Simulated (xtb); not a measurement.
Input for xtb:
```
$ xtb mol.xyz --gfn 2 --chrg 1 --etemp 5000 --json

# file mol.xyz
7

C     -0.01927668     0.75112854     0.00090995
O     -0.01945091    -0.71002909     0.07309383
H     -1.05393514     1.08479565     0.06211764
H      0.89956319    -1.05604335     0.06619891
H      0.52546643     1.12435414     0.86667889
H      0.43988827     1.11244731    -0.91822338
H     -0.53971541    -1.09209225    -0.66698245
```

Task: Estimate the partial charges in atom order that GFN2-xTB in xtb 6.7.1 returns for this input.

Result: C1 -0.04, O2 -0.20, H3 0.15, H4 0.41, H5 0.15, H6 0.13, H7 0.41

Task: Estimate the HOMO-LUMO gap that GFN2-xTB returns for this input.

Result: 10.36 eV
